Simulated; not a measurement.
System: hydrogen atom, H, net charge 0, doublet state.

Wanted: electron affinity to the singlet, in eV. Conventions: non-relativistic; no spin-orbit coupling; open shells spin-unrestricted; each state is the SCF solution reached for its charge and spin. Anions need diffuse functions, which STO-3G, LANL2DZ, def2-SVP, cc-pVDZ and Pople sets without + lack. On hydrogen, def2-TZVPD adds only a diffuse p shell and no diffuse s, so it too describes the spread-out 1s² pair of H⁻ poorly, and its error here is not the functional's alone.

```
species             coefficient  E at B3LYP/STO-3G, Eh  E at wB97X-V/def2-TZVPD, Eh
------------------  -----------  ------------------------------  ------------------------------------
charge -1, singlet           -1                        -0.20330                              -0.50373
charge 0, doublet            +1                        -0.46753                              -0.50049
```

Measured values: pymatgen's periodic table; they hold spin-orbit and core effects.  Value to compare with, the measured value: 0.75 eV. 1 Eh = 27.2114 eV.

Compute it at each level from the table, and compare with the measured value.


- B3LYP/STO-3G: the sum of coefficient times E is -0.26423 Eh, or -7.190 eV. Result: -7.19 eV. Its error against the measured value is -7.94 eV.
- wB97X-V/def2-TZVPD: the sum of coefficient times E is 0.00324 Eh, or 0.088 eV. Result: 0.09 eV. Its error against the measured value is -0.66 eV.

The program is a code for electronic structure.
